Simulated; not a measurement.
Program: an electronic-structure code. Geometries: PBE0-D4/def2-TZVP. ΔE: electronic, gas phase. CCSD(T)/CBS is the MP2 limit (def2-TZVPP, def2-QZVPP) plus CCSD(T) − MP2 in def2-TZVPP, frozen cores. This one scheme is used for every species. DFT in def2-TZVPP. B3LYP here is the variant with VWN-RPA as its local correlation; programs differ in this. For Ge outer-core shells are correlated without core-valence functions, which leaves a few kJ/mol of doubt a bond. Scalar relativity is left out up to krypton. One conformer a species, not always the lowest.

`B[CH2][GeH2][F]` + NH₃ → `B[CH2][GeH2][NH2]` + H–F  (ligand exchange at a Ge–F bond)

`B[CH2][GeH2][F]`:

Cartesian coordinates in Å:
```
B 0.555 0.164 -1.506
C 0.753 0.331 0.006
Ge -0.856 -0.328 0.920
F -0.518 -0.088 2.614
H 0.028 1.025 -2.151
H 0.862 -0.856 -2.053
H 0.822 1.365 0.354
H 1.547 -0.280 0.441
H -1.082 -1.836 0.750
H -2.111 0.504 0.624
```

NH₃:

Z-matrix (Å, degrees):
```
N
H 1 1.013
H 1 1.013 2 107.1
H 1 1.013 2 107.1 3 -114.5
```

`B[CH2][GeH2][NH2]`:

Cartesian coordinates in Å:
```
B 1.055 1.088 -1.173
C -0.233 1.173 -0.363
Ge -0.443 -0.785 -0.040
N -0.142 -1.047 1.754
H 1.018 0.960 -2.365
H 2.119 1.048 -0.623
H -0.161 1.588 0.643
H -1.137 1.497 -0.878
H -1.845 -1.199 -0.543
H 0.613 -1.634 -0.773
H 0.024 -2.011 2.006
H -0.866 -0.678 2.355
```

H–F:

```xyz
2

F     0.135   -0.101    0.428
H    -0.135    0.101   -0.428
```

(1) Is it downhill or uphill in electronic energy at CCSD(T)/CBS, and by how much? (Estimate.)

(2) What do these levels give: PBE-D4, B3LYP-D4, ωB97X-V, ωB97M-V, B2PLYP, PBE, B3LYP, HF/def2-TZVPP, HF/def2-QZVPP, MP2/def2-QZVPP, HF/CBS(def2), MP2/CBS(def2)? (Estimate.)

Largest T1 diagnostic among the species: 0.012.

## Answers

(1) Computed: Uphill: ΔE = +54.5 kJ/mol.

(2) Computed: PBE-D4 57.4, B3LYP-D4 65.2, ωB97X-V 66.0, ωB97M-V 62.5, B2PLYP 66.1, PBE 61.7, B3LYP 72.1, HF/def2-TZVPP 81.5, HF/def2-QZVPP 83.7, MP2/def2-QZVPP 51.9, HF/CBS(def2) 84.0, MP2/CBS(def2) 50.9 kJ/mol.

The D4 term adds −6.9 kJ/mol with B3LYP and −3.7 kJ/mol with PBE0; it sums over pairs of atoms, weighted by their polarisabilities, and B3LYP, whose exchange is more repulsive, gets the larger term. In def2-TZVPP, CCSD(T) changes the Hartree–Fock value by −26.5 kJ/mol (the triples alone add −3.0 kJ/mol) and MP2 changes it by −30.0 kJ/mol.

Wall-clock times of runs on species here (2 to 12 atoms): B97M-V/def2-TZVPP single point (2 runs), 0.45 to 1.2 s each on 2 threads; PBE-D4/def2-TZVPP single point (4 runs), 0.2 to 2.7 s each on 2 to 4 threads; wB97X-V/def2-TZVPP single point (4 runs), 0.4 to 8.5 s each on 2 to 4 threads; PBE0-D4/def2-TZVP vibrational analysis (2 runs), 1.2 to 7.5 s each on 2 threads; PBE0-D4/def2-TZVP relaxation (4 runs), 0.76 to 28 s each on 2 to 4 threads; CCSD(T)/def2-TZVPP single point (4 runs), 0.25 s to 3.4 min each on 2 to 4 threads. They ran on various AMD EPYC, Arm Neoverse and Intel Xeon processors (where recorded). Some hosts were shared, and the program was a development build.
